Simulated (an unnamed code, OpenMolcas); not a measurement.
**How basis sets differ on C2H3AlF2 (SMILES C=[CH][Al]([F])[F])**

C2H3AlF2: 8 atoms, total charge 0, spin state singlet. SMILES: `C=[CH][Al]([F])[F]`. The shape is that of a PBE0-D4/def2-TZVP optimisation.

Each level gives the HOMO–LUMO gap (eV). The values are calculated.

```tsv
level	kind	program	value (eV)	CPU time
HF/ANO-S-MB	Hartree–Fock	OpenMolcas	13.75	–
HF/STO-3G	Hartree–Fock	OpenMolcas	16.20	–
HF/3-21G	Hartree–Fock	unnamed code	13.06	0.39 s
HF/def2-SVP	Hartree–Fock	OpenMolcas	12.98	–
```

The values span 12.98 to 16.20 eV. A Hartree–Fock LUMO above zero doesn't converge with the basis: it sinks as sets grow more diffuse. Orbital gaps aren't excitation energies. Times are those of the runs behind each value, whatever else they computed, on shared processors of several kinds: orders of magnitude only.

Hardware used for the timed runs behind this: one thread of various AMD EPYC, Arm Neoverse and Intel Xeon processors. The hosts were shared with other jobs. The unnamed code was a development build.
